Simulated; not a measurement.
A set of 12 reactions (substitution), with CCSD(T)/CBS values in kJ/mol:

```csv
reaction,ΔE
`BB[SiH2]C` + `OB(Cl)Cl` → `COB(Cl)Cl` + `BB[SiH3]`,89.3
`O[SiH2]CBS` + HBr → `O[SiH2]CBr` + `BS`,75.1
`CSC([SiH3])S` + H–F → `CSC(F)[SiH3]` + H₂S,46.7
`C#CB(C)F` + `[SH][Mg][Cl]` → `C[S][Mg][Cl]` + `C#CBF`,87.6
`CCNCC` + `C=C(O)S` → `C=C(S)OC` + `CCNC`,44.2
`CCC(C)C(=O)O` + NH₃ → `CCC(C)N` + `O=CO`,60.0
`FC[SiH2]O[SiH3]` + `[AlH2][SeH]` → `FC[Se][AlH2]` + `[SiH3]O[SiH3]`,26.5
`C=N[SiH](C)Cl` + `N[SiH](O)O` → `CN[SiH](O)O` + `C=N[SiH2]Cl`,94.2
`NC/N=C/[SiH3]` + `C#CS` → `C#CSCN` + `N=C[SiH3]`,-22.4
`OCBF` + H–F → `FBCF` + H₂O,4.4
`CCSCC` + `[OH][SnH2][SeH]` → `C[O][SnH2][SeH]` + `CCSC`,60.3
`[SiH3]C(Cl)I` + HCl → `[SiH3]C(Cl)Cl` + HI,27.5
```

Program: an electronic-structure code. Geometries: PBE0-D4/def2-TZVP. ΔE: electronic, gas phase. CBS: MP2 limit from def2 TZ/QZ plus the TZ coupled-cluster correction, frozen cores. This one scheme is used for every species. Functionals use def2-TZVPP. B3LYP here is the variant with VWN-RPA as its local correlation; programs differ in this. Elements past krypton have def2 core potentials. For Br, I, Mg, Se, Sn outer-core shells are correlated without core-valence functions, which leaves a few kJ/mol of doubt a bond. Scalar relativity is left out up to krypton. Each species was taken in one conformer, which may not be the lowest. Close contacts that the SMILES don't draw, and that count in the energies: Al···F 2.01 Å in `FC[Se][AlH2]`.

(1) Give the mean, mean absolute and largest difference (level minus CCSD(T)/CBS, kJ/mol) for: PBE-D4, r2SCAN-D4, B3LYP-D4, ωB97X-V, B2PLYP, PBE0, HF/def2-TZVPP, MP2/def2-TZVPP, SCS-MP2/def2-TZVPP, CCSD/def2-TZVPP, CCSD(T)/def2-TZVPP, HF/CBS(def2), MP2/CBS(def2), CCSD/CBS(def2). (Best estimate.)

The largest T1 diagnostic in the set is 0.016, for `O=CO` (customary mark 0.02).

CCSD(T)/CBS is a level of theory with its own doubt, and the functionals carry their triple-zeta basis error, so these figures describe this set and don't rank the functionals.

## Answers

(1) The calculation gave: 
```json
{"level": "PBE-D4", "mean": "-3.2", "mean absolute": "5.2", "largest": "-13.4"}
{"level": "r2SCAN-D4", "mean": "-2.5", "mean absolute": "5.7", "largest": "-19.7"}
{"level": "B3LYP-D4", "mean": "-5.0", "mean absolute": "6.4", "largest": "-17.3"}
{"level": "ωB97X-V", "mean": "-4.7", "mean absolute": "5.6", "largest": "-20.8"}
{"level": "B2PLYP", "mean": "-4.7", "mean absolute": "5.2", "largest": "-18.3"}
{"level": "PBE0", "mean": "-2.7", "mean absolute": "5.0", "largest": "-16.7"}
{"level": "HF/def2-TZVPP", "mean": "-9.0", "mean absolute": "12.5", "largest": "-35.4"}
{"level": "MP2/def2-TZVPP", "mean": "1.9", "mean absolute": "3.1", "largest": "9.8"}
{"level": "SCS-MP2/def2-TZVPP", "mean": "-2.4", "mean absolute": "2.8", "largest": "-4.5"}
{"level": "CCSD/def2-TZVPP", "mean": "-1.9", "mean absolute": "3.8", "largest": "-11.2"}
{"level": "CCSD(T)/def2-TZVPP", "mean": "-1.5", "mean absolute": "2.3", "largest": "-6.8"}
{"level": "HF/CBS(def2)", "mean": "-9.1", "mean absolute": "12.4", "largest": "-35.1"}
{"level": "MP2/CBS(def2)", "mean": "3.5", "mean absolute": "4.9", "largest": "16.6"}
{"level": "CCSD/CBS(def2)", "mean": "-0.4", "mean absolute": "1.6", "largest": "-4.4"}
```

Wall times of runs on species here (2 to 17 atoms): PBE-D4/def2-TZVPP single point (47 runs), 0.2 to 5.5 s each on 2 to 4 threads, plus one NVIDIA H100 GPU for one of the runs; PBE0-D4/def2-TZVPP single point (47 runs), 0.15 to 8 s each on 2 to 4 threads, plus one NVIDIA H100 GPU for one of the runs; r2SCAN-D4/def2-TZVPP single point (47 runs), 0.45 to 9 s each on 2 to 4 threads, plus one NVIDIA H100 GPU for one of the runs; wB97X-V/def2-TZVPP single point (47 runs), 0.4 to 18 s each on 2 to 4 threads, plus one NVIDIA H100 GPU for one of the runs; CCSD(T)/def2-TZVPP single point (47 runs), 0.25 s to 18 min each on 2 to 4 threads, plus one NVIDIA H100 GPU for 5 of the runs; PBE0-D4/def2-TZVP vibrational analysis (36 runs), 0.8 s to 7.6 min each on 2 to 4 threads. They ran on various AMD EPYC, Arm Neoverse and Intel Xeon processors (where recorded). Some hosts and some GPUs were shared, and the program was a development build.
